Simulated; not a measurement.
Numerical settings for the neptunium ion Np+, [Rn] 5f4 6d1 7s1. Calculated with a radial shooting solver on a logarithmic mesh with Libxc functionals: Dirac Kohn-Sham, PBEsol, spin-unpolarised, spherical densities, finite nucleus; open shells fill j = l - 1/2 first; Fermi nuclear charge, rms radius 5.7436 fm. The defaults (mesh step 0.008 in ln r, mesh end at 40 bohr or more with all orbitals vanishing there, Anderson mixing 0.5 over 9 steps, residual threshold near 1e-9 with the energy settled to 1e-9 hartree or 1e-11 of itself, here a cap of 72 iterations) give E = -28852.817 hartree and 6d3/2 at -8.181 eV in 16 iterations. Run on one thread of a shared host, so times are rough (Arm Neoverse V1): 0.24 s of CPU time, 0.24 s wall, 16 iterations on 2398 mesh points. Changes against that run (0 stands for a change within the tolerance of the run):

| setting | iterations | converged | E (mhartree) | e(6d3/2) (meV) | CPU (s) |
|---|---|---|---|---|---|
| mesh step in ln r 0.12 | 4 | no | diverged | - | 0.01 |
| mesh step in ln r 0.02 | 16 | yes | +0.0025 | 0 | 0.11 |
| mesh step in ln r 0.005 | 16 | yes | 0 | 0 | 0.36 |
| residual threshold 1e-16 | 72 | no | 0 | 0 | 0.49 |
| residual threshold 1e-13 | 26 | yes | 0 | 0 | 0.3 |
| mixing 0.2 | 18 | yes | 0 | 0 | 0.27 |
| linear mixing, mixing 0.5 | 30 | yes | 0 | 0 | 0.34 |
| linear mixing, mixing 0.2 | 72 | no | 0 | 0 | 0.71 |
| mixing history 2 | 20 | yes | 0 | 0 | 0.26 |
| iteration cap 8 | 8 | no | 0 | +1.88 | 0.13 |

No run marked as converged misses the energy by more than 1 mhartree. A mesh that ends early acts as a hard wall.
